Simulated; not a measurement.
```yaml
crystal:
  periodic: [false, false, false]
  atoms:
    - {symbol: Ga, position_ang: [1.151870, 2.189251, -1.028151]}
    - {symbol: Ga, position_ang: [0.303687, -2.624803, -0.440956]}
    - {symbol: Ga, position_ang: [0.348830, -1.374059, 2.273015]}
    - {symbol: Ga, position_ang: [-1.804310, 1.809640, -0.803889]}
    - {symbol: P, position_ang: [1.593419, -0.068976, 0.005240]}
    - {symbol: P, position_ang: [-0.020042, 0.923674, 1.299965]}
    - {symbol: P, position_ang: [-0.067446, -0.387702, -1.545529]}
    - {symbol: P, position_ang: [-1.505998, -0.467006, 0.240306]}
basis:
  gaussian: {orbitals: def2-TZVPD, initial_orbitals: start.molden}
hamiltonian: {xc: {name: wB97X-V}}
scf: {omitted_lower_state_checks: [starts]}
output: {orbitals: {seedname: orbitals}}
```

The file start.molden holds the orbitals of an earlier run on this structure, at another level or in another basis.

```sh
$ dft run in.yaml --threads 4 --pin off --events-out ev --progress --plain --max-ram 4787MiB
```

Problem. Does this run fit into the memory that it is given?

Solution. No. It has 388 basis functions, and the program plans for 7 GiB where 5 GiB are given.

Timing: the wB97X-V/def2-TZVPD single point behind this (8 atoms in its input) lasted 12 s of wall time on 4 threads of Arm Neoverse V2. The host was shared with other jobs. The program was a development build.
